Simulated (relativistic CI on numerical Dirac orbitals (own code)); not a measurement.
## Calculated levels, Md⁷⁴⁺

Calculated at this level of theory: Dirac-Coulomb-Breit CI, orbitals from a KLI potential per configuration, a model potential for QED, unscaled Slater integrals (own radial code, finite nucleus).

CI space (outside the closed core [Ne]): 3s²3p⁶3d⁹, 3s²3p⁵3d¹⁰, 3s3p⁶3d¹⁰, 3s²3p⁶3d⁸4s, 3s²3p⁶3d⁸4p, 3s²3p⁴3d¹⁰4s, 3s²3p⁶3d⁸4d, 3s²3p⁵3d⁹4s, 3s²3p⁶3d⁸4f, 3s²3p⁴3d¹⁰4p, 3s²3p⁶3d⁷4s², 3s²3p⁴3d¹⁰4d, 3s²3p⁵3d⁹4p, 3s3p⁵3d¹⁰4s, 3s²3p⁶3d⁷4s4p, 3s²3p⁵3d⁹4d, 3s3p⁵3d¹⁰4p, 3s²3p⁶3d⁸5s, 3s²3p⁶3d⁷4s4d, 3s²3p⁶3d⁷4p², 3s²3p⁵3d⁹4f, 3s3p⁶3d⁹4s, 3s²3p⁵3d⁸4s², 3s²3p⁶3d⁸5p, 3s3p⁵3d¹⁰4d, 3s²3p⁶3d⁷4p4d, 3s²3p⁶3d⁸5d, 3s²3p⁵3d⁸4s4p, 3p⁶3d¹⁰4s, 3s²3p⁶3d⁸5f, 3s3p⁶3d⁹4p, 3s²3p⁶3d⁸5g, 3s²3p⁶3d⁷4d², 3s²3p⁵3d⁸4s4d, 3s²3p⁵3d⁸4p², 3p⁶3d¹⁰4p. Levels of other configurations are missing.

| No. | Configuration | Term | J | E (eV) | % | Landé g |
| --- | --- | --- | --- | --- | --- | --- |
| 41 | 3d⁸(1D)4p | ²F° | 7/2 | 4089.20 | 47 | 1.228 |
| 42 | 3d⁸(3P)4p | ²P° | 3/2 | 4090.49 | 51 | 1.201 |
| 43 | 3d⁸(3F)4p | ⁴G° | 5/2 | 4109.52 | 47 | 0.758 |
| 44 | 3d⁸(3F)4p | ²D° | 3/2 | 4117.43 | 42 | 0.814 |
| 45 | 3d⁸(1S)4p | ²P° | 3/2 | 4120.11 | 55 | 1.322 |
| 46 | 3d⁸(1S)4p | ²P° | 1/2 | 4149.97 | 56 | 0.647 |
| 47 | 3s²3p⁵3d⁹4s | ⁴F° | 9/2 | 4196.52 | 99 | 1.309 |
| 48 | 3s²3p⁵3d⁹4s | ²F° | 7/2 | 4203.85 | 73 | 1.144 |
| 49 | 3s²3p⁵3d⁹4s | ²D° | 5/2 | 4215.53 | 49 | 1.337 |
| 50 | 3s²3p⁵3d⁹4s | ²D° | 3/2 | 4217.69 | 52 | 1.019 |
| 51 | 3s²3p⁵3d⁹4s | ⁴D° | 7/2 | 4238.59 | 73 | 1.332 |
| 52 | 3s²3p⁵3d⁹4s | ²D° | 5/2 | 4245.01 | 57 | 1.118 |
| 53 | 3s²3p⁵3d⁹4s | ²P° | 1/2 | 4257.45 | 78 | 0.813 |
| 54 | 3s²3p⁵3d⁹4s | ²P° | 3/2 | 4257.56 | 63 | 1.389 |
| 55 | 3d⁸(3F)4d | ⁴P | 5/2 | 4293.68 | 36 | 1.328 |
| 56 | 3d⁸(3F)4d | ⁴F | 7/2 | 4299.57 | 29 | 1.193 |
| 57 | 3d⁸(3F)4d | ²H | 11/2 | 4302.98 | 46 | 1.075 |
| 58 | 3d⁸(3F)4d | ²G | 9/2 | 4305.70 | 30 | 1.121 |
| 59 | 3d⁸(1D)4d | ²D | 3/2 | 4310.89 | 43 | 1.060 |
| 60 | 3d⁸(1D)4d | ²F | 5/2 | 4312.92 | 37 | 1.065 |
| 61 | 3d⁸(1D)4d | ²G | 7/2 | 4320.98 | 41 | 1.022 |
| 62 | 3d⁸(3P)4d | ⁴P | 1/2 | 4321.16 | 34 | 1.521 |
| 63 | 3d⁸(1S)4d | ²D | 3/2 | 4350.43 | 58 | 0.821 |
| 64 | 3d⁸(3F)4p | ⁴G° | 9/2 | 4364.15 | 69 | 1.148 |
| 65 | 3d⁸(3F)4p | ⁴D° | 5/2 | 4364.70 | 46 | 1.096 |
| 66 | 3d⁸(3F)4p | ⁴D° | 3/2 | 4366.65 | 47 | 0.931 |
| 67 | 3d⁸(3F)4p | ⁴F° | 7/2 | 4366.88 | 57 | 1.134 |
| 68 | 3s²3p⁵3d⁹4p | ⁴D | 7/2 | 4367.83 | 54 | 1.289 |
| 69 | 3s²3p⁵3d⁹4p | ²G | 9/2 | 4370.68 | 43 | 1.159 |
| 70 | 3d⁸(3P)4p | ⁴P° | 5/2 | 4377.54 | 44 | 1.254 |
| 71 | 3d⁸(3P)4p | ⁴D° | 7/2 | 4379.07 | 44 | 1.174 |
| 72 | 3d⁸(3P)4p | ²D° | 3/2 | 4381.21 | 34 | 1.056 |
| 73 | 3d⁸(1G)4p | ²H° | 11/2 | 4382.00 | 83 | 1.102 |
| 74 | 3d⁸(3P)4p | ²P° | 1/2 | 4382.67 | 42 | 0.793 |
| 75 | 3d⁸(1G)4p | ²F° | 5/2 | 4384.15 | 78 | 0.901 |
| 76 | 3s²3p⁵3d⁹4p | ²P | 3/2 | 4385.71 | 31 | 1.276 |
| 77 | 3s²3p⁵3d⁹4p | ²F | 5/2 | 4388.04 | 38 | 1.067 |
| 78 | 3d⁸(3P)4p | ²P° | 1/2 | 4388.98 | 42 | 1.370 |
| 79 | 3d⁸(1G)4p | ²G° | 7/2 | 4389.03 | 44 | 1.042 |
| 80 | 3d⁸(3P)4p | ⁴D° | 5/2 | 4390.66 | 58 | 1.302 |
| 81 | 3d⁸(1G)4p | ²G° | 9/2 | 4392.49 | 67 | 1.071 |
| 82 | 3d⁸(3P)4p | ⁴S° | 3/2 | 4394.19 | 40 | 1.465 |
| 83 | 3d⁸(3F)4d | ⁴H | 13/2 | 4410.43 | 82 | 1.186 |
| 84 | 3s²3p⁵3d⁹4p | ²F | 7/2 | 4410.89 | 28 | 1.139 |
| 85 | 3d⁸(3F)4d | ²P | 3/2 | 4411.84 | 53 | 1.176 |

Energies count from the lowest computed level; ° marks odd parity. Percentages are summed over parent terms; the parents shown are those of the largest component, closed shells are left out there.

The mean weight of the leading LS term, summed over parents, in these 45 levels is 51 %, and that of the leading jj configuration (from the same eigenvectors) 97 %, so jj coupling describes them better and the LS labels are nominal.

At this charge energies of transitions that change n are usually good to better than 1 %, and those within a shell (Δn = 0) to a few per cent.

LS names give the leading component of a level, which can be under half, so a name can repeat, a term be missing and a line seem to break the LS rules.

The calculation behind this took 6.1 s on one thread (processor not recorded).
